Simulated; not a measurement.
All-electron atom: Mt in [Rn] 5f14 6d7 7s2 (a chosen configuration; the ground configuration is not known).

Method: Dirac Kohn-Sham, PBE, spin-unpolarised, spherical densities, point nucleus; open shells fill j = l - 1/2 first; computed with a radial shooting solver on a logarithmic mesh with Libxc functionals.

Energy parts (hartree):
total: -44067.8437
kinetic: 62243.7830
electron-nucleus: -121487.9531
Hartree: 15843.6020
exchange-correlation: -667.2756

Orbitals (lengths in bohr, moments of r in powers of bohr; <r^-3> diverges for s and p1/2):
orbital  occ.  eigenvalue (hartree)      <r^2>      <r>  <r^-3>  small-component weight
1s1/2       2             -6575.759  0.0001531  0.01026       -                1.95e-01
2s1/2       2             -1318.381   0.002190  0.04220       -                4.76e-02
2p1/2       2             -1275.809   0.001438  0.03314       -                4.77e-02
2p3/2       4             -932.6642   0.002592  0.04605   66660                3.67e-02
3s1/2       2             -350.0306    0.01444   0.1116       -                1.66e-02
3p1/2       2             -331.1609    0.01274   0.1037       -                1.66e-02
3p3/2       4             -248.6694    0.01874   0.1268   17880                1.33e-02
3d3/2       4             -221.8198    0.01375   0.1082    3232                1.32e-02
3d5/2       6             -207.3196    0.01528   0.1145    2203                1.25e-02
4s1/2       2             -98.16596    0.06519   0.2399       -                6.42e-03
4p1/2       2             -89.36298    0.06379   0.2362       -                6.30e-03
4p3/2       4             -66.12659    0.08825   0.2786    5169                5.04e-03
4d3/2       4             -53.18281    0.08423   0.2704   909.3                4.81e-03
4d5/2       6             -49.34345    0.09126   0.2818   598.2                4.55e-03
4f5/2       6             -32.32617    0.07907   0.2616   161.1                4.19e-03
4f7/2       8             -31.21014    0.08219   0.2669   146.7                4.08e-03
5s1/2       2             -24.55840     0.2556   0.4778       -                2.38e-03
5p1/2       2             -20.76619     0.2680   0.4882       -                2.26e-03
5p3/2       4             -14.27816     0.3689   0.5732    1434                1.75e-03
5d3/2       4              -8.96852     0.4234   0.6110   225.0                1.51e-03
5d5/2       6              -8.04157     0.4605   0.6373   144.7                1.41e-03
5f5/2       6              -1.88677     0.6922   0.7684   27.06                9.67e-04
5f7/2       8              -1.70652     0.7289   0.7881   24.09                9.26e-04
6s1/2       2              -4.10188      1.113   0.9990       -                6.65e-04
6p1/2       2              -2.82201      1.310    1.081       -                5.66e-04
6p3/2       4              -1.58939      1.991    1.331   251.0                3.75e-04
6d3/2       4              -0.25709      4.269    1.901   20.68                1.83e-04
6d5/2       3              -0.17745      5.238    2.093   11.76                1.52e-04
7s1/2       2              -0.29738      8.255    2.694       -                8.63e-05

The highest occupied level is 6d5/2 at -4.829 eV. Summed over all electrons, <r^2> = 82.00 bohr^2, which gives a Langevin (diamagnetic) susceptibility term of -64.9 x 10^-6 cm^3/mol. The density falls to 0.001 e/bohr^3 at r = 4.54 bohr.

Cost: the calculation behind this took 3.4 s of wall time on one thread (processor not recorded).
